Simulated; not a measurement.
Values are calculated unless marked as measured or tabulated.
The ytterbium ion Yb4+, configuration [Kr] 4d10 4f12 5s1.5 5p6 6p0.5 (fractional occupations, a model configuration). Code: a radial shooting solver on a logarithmic mesh with Libxc functionals. Model: scalar-relativistic Kohn-Sham, PBEsol, spin-polarised, spherical densities, finite nucleus; open shells are filled with parallel spins first (spin-orbit coupling, left out, can overturn this in heavy ions); Fermi nuclear charge, rms radius 5.3108 fm.

Normalised radial functions P(r) = r R(r), r in bohr:

r           5s up  4f down
0.002804   0.1171   0.0000
0.004389   0.1503   0.0000
0.006925   0.1764   0.0000
0.01084    0.1723   0.0001
0.0171     0.1034   0.0004
0.02677   -0.0512   0.0020
0.04223   -0.2393   0.0096
0.0661    -0.2482   0.0396
0.1043     0.1063   0.1413
0.1632     0.4086   0.3934
0.2575    -0.0933   0.8238
0.4031    -0.5947   1.1774
0.636      0.2722   1.1146
0.9954     1.1014   0.7139
1.57       0.6817   0.2999
2.458      0.1285   0.0711
3.878      0.0050   0.0062
6.07       0.0000   0.0001
9.577      0.0000   0.0000

5s up: eigenvalue -108.27 eV, 4 radial nodes at r = 0.0236, 0.0939, 0.244, 0.576 bohr, <r> = 1.15 bohr, 90 % of the charge inside 1.65 bohr. 4f down: eigenvalue -60.721 eV, 0 radial nodes, <r> = 0.694 bohr, 90 % of the charge inside 1.17 bohr.

The run behind this took 0.26 s (wall time) on one thread (processor not recorded).
